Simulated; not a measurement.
A made-up structure of C₂H₅BN (charge -1), closed shell:

```
9
angstrom
B 0.0075 1.2233 -0.5999
C -0.2035 -0.2056 0.3463
C 0.6919 -1.3846 -0.1713
N -1.1365 -0.2884 1.5190
H 0.8565 1.2707 -1.6535
H -0.6806 2.3613 -0.3142
H 0.6849 -2.4806 0.3665
H 1.4179 -1.2255 -1.1296
H -1.6381 0.7292 1.6366
```

It is relaxed with PBE-D4/def2-SVPD and then PBE0-D4/def2-TZVPD. Atoms count as bonded within 1.22 times the sum of their covalent radii (H–H: 0.88 Å). The end point is not checked to be a true minimum.

Question: Does its bonding change? (Judge from chemistry; the calculation decides.)

Answer: By the calculation: No: no bond forms or breaks.

Where it ends: The first stage lowers the energy by 1.99 eV in 5 steps. It ends as C₂H₅BN ([BH2][C]([CH2])[NH]), total charge -1:
```json
{"atom": "B1", "x (Å)": "0.0066", "y (Å)": "1.0922", "z (Å)": "-0.5356"}
{"atom": "C2", "x (Å)": "-0.1817", "y (Å)": "-0.1836", "z (Å)": "0.3092"}
{"atom": "C3", "x (Å)": "0.6178", "y (Å)": "-1.2363", "z (Å)": "-0.1529"}
{"atom": "N4", "x (Å)": "-1.0148", "y (Å)": "-0.2575", "z (Å)": "1.3563"}
{"atom": "H5", "x (Å)": "0.7647", "y (Å)": "1.1346", "z (Å)": "-1.4764"}
{"atom": "H6", "x (Å)": "-0.6077", "y (Å)": "2.1083", "z (Å)": "-0.2805"}
{"atom": "H7", "x (Å)": "0.6115", "y (Å)": "-2.2149", "z (Å)": "0.3272"}
{"atom": "H8", "x (Å)": "1.2660", "y (Å)": "-1.0941", "z (Å)": "-1.0085"}
{"atom": "H9", "x (Å)": "-1.4625", "y (Å)": "0.6511", "z (Å)": "1.4612"}
```

Labels in which every atom is bracketed show which atoms are joined, not bond orders.

For scale, one of the runs: PBE0-D4/def2-TZVPD relaxation, 193 basis functions, launched by `dft run in.yaml --threads 2 --pin off --events-out ev --progress --plain --max-ram 4352MiB`. The run took about 26 s on 2 CPU threads of an Arm Neoverse V1 (shared host).
